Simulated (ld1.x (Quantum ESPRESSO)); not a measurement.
**Building the RRKJ potential for chromium (LDA (PZ), scalar-relativistic).**

Input for ld1.x (Quantum ESPRESSO) 7.5:

```
&input
   title='Cr', zed=24., rel=1, dft='PZ', iswitch=3,
   config='[Ar] 3d5 4s0.75 4p0',
   nld=3, rlderiv=4.10, eminld=-2.0, emaxld=5.0, deld=0.02
 /
 &inputp
   pseudotype=2, tm=.false., rho0=0.005, lloc=1,
   nlcc=.false.,
   file_pseudopw='Cr.UPF', file_wfcaegen='ae.wfc', file_wfcncgen='nc.wfc', file_beta='beta', file_chi='chi'
 /
3
4S  1  0   0.75   0.00  2.65  2.65  0.0
3D  3  2   5.00   0.00  1.30  1.30  0.0
4P  2  1   0.00   0.00  3.80  3.80  0.0
 &test
   configts(1)='3d5 4s0.75 4p0'
 /
```

Command:

```bash
ld1.x < Cr.in > Cr.out
```

Resulting log (shortened: banner, matrices, multipoles, cross overlaps and the repeated all-electron block are left out):

```
Program LD1 v.7.5
     --------------------------- All-electron run ----------------------------

     Cr
     scalar relativistic calculation

     atomic number is 24.00
     dft =PZ   lsd =0 sic =0 latt =0  beta=0.20 tr2=1.0E-14
     Exchange-correlation= PZ
                           (   1   1   0   0   0   0   0)
     mesh =1183 r(mesh) =  99.18097 a.u. xmin = -7.00 dx = 0.01250
     1 Ry =  13.60569312 eV, c = 137.03599908

     n l     nl                  e(Ry)          e(Ha)          e(eV)
     1 0     1S 1( 2.00)      -431.3166      -215.6583     -5868.3613
     2 0     2S 1( 2.00)       -49.0274       -24.5137      -667.0522
     2 1     2P 1( 6.00)       -41.2981       -20.6490      -561.8891
     3 0     3S 1( 2.00)        -5.5258        -2.7629       -75.1821
     3 1     3P 1( 6.00)        -3.4529        -1.7265       -46.9796
     3 2     3D 1( 5.00)        -0.3495        -0.1748        -4.7552
     4 0     4S 1( 0.75)        -0.4136        -0.2068        -5.6277
     4 1     4P 1( 0.00)        -0.1657        -0.0828        -2.2538

     final scf error:  4.3E-15 reached in  25 iterations

     Etot =   -2096.864853 Ry,   -1048.432426 Ha,  -28529.299706 eV

     Ekin =    2117.020736 Ry,    1058.510368 Ha,   28803.534465 eV
     Encl =   -5005.551995 Ry,   -2502.775997 Ha,  -68104.004352 eV
     Eh   =     884.636268 Ry,     442.318134 Ha,   12036.089593 eV
     Exc  =     -92.969862 Ry,     -46.484931 Ha,   -1264.919412 eV

     normalization and overlap integrals

     s(1S/1S) =  1.000000  <r> =   0.0637  <r2> =    0.0055  r(max) =   0.0417
     s(2S/2S) =  1.000000  <r> =   0.2939  <r2> =    0.1021  r(max) =   0.2428
     s(2P/2P) =  1.000000  <r> =   0.2602  <r2> =    0.0834  r(max) =   0.1988
     s(3S/3S) =  1.000000  <r> =   0.9039  <r2> =    0.9453  r(max) =   0.7764
     s(3P/3P) =  1.000000  <r> =   0.9677  <r2> =    1.1089  r(max) =   0.7961
     s(3D/3D) =  1.000000  <r> =   1.4852  <r2> =    3.1205  r(max) =   0.8369
     s(4S/4S) =  1.000000  <r> =   3.2877  <r2> =   12.5169  r(max) =   2.6763
     s(4P/4P) =  1.000000  <r> =   4.5729  <r2> =   24.6130  r(max) =   3.6581

     ------------------------ End of All-electron run ------------------------

     --------------------- Generating NC pseudopotential ---------------------

      Generating local pot.: lloc=1, matching radius rcloc =   3.8000

      Wfc   4S  rcut= 2.643  Estimated cut-off energy=        6.33 Ry
      Using 4 Bessel functions for this wfc, rho(0) = 0.005
      This function has    0 nodes for 0 < r <    2.643

      Wfc   3D  rcut= 1.313  Estimated cut-off energy=      134.72 Ry
      This function has    0 nodes for 0 < r <    1.313

     ------------------- End of pseudopotential generation -------------------

     Computing logarithmic derivative in   4.11943
     Computing logarithmic derivative in   4.11943
     Computing the partial wave expansion
     R is outside the sphere for l=    0 j= 0.00
       no projector for channel:   1
     R is outside the sphere for l=    2 j= 0.00

     ---------------------- Testing the pseudopotential ----------------------

     Cr
     scalar relativistic calculation

     atomic number is 24.00   valence charge is  6.00
     dft =PZ   lsd =0 sic =0 latt =0  beta=0.20 tr2=1.0E-14
     mesh =1183 r(mesh) =  99.18097 xmin = -7.00 dx = 0.01250

     n l     nl             e AE (Ry)        e PS (Ry)    De AE-PS (Ry)
     3 2     3D   1( 5.00)       -0.34950       -0.34950        0.00000
     1 0     4S   1( 0.75)       -0.41363       -0.41363        0.00000
     2 1     4P   1( 0.00)       -0.16565       -0.16565        0.00000

     eps = 4.5E-15  iter =  4

     Etot =   -2096.864853 Ry,   -1048.432426 Ha,  -28529.299706 eV
     Etotps =   -19.283906 Ry,      -9.641953 Ha,    -262.370904 eV

     Ekin =      40.339249 Ry,      20.169625 Ha,     548.843447 eV
     Encl =     -35.220843 Ry,     -17.610421 Ha,    -479.203981 eV
     Ehrt =      18.653118 Ry,       9.326559 Ha,     253.788605 eV
     Ecxc =      -4.628936 Ry,      -2.314468 Ha,     -62.979878 eV
     Epseu=     -38.426495 Ry,     -19.213247 Ha,    -522.819098 eV

     ---------------------- End of pseudopotential test ----------------------
```

Note: ghost state, extra bound levels that the all-electron valence spectrum of the same l lacks: s at -44.9 eV. A true bound ghost makes a file unfit for plane-wave use.

Generation and configuration tests took about 1.2 s on one core of a shared server CPU.
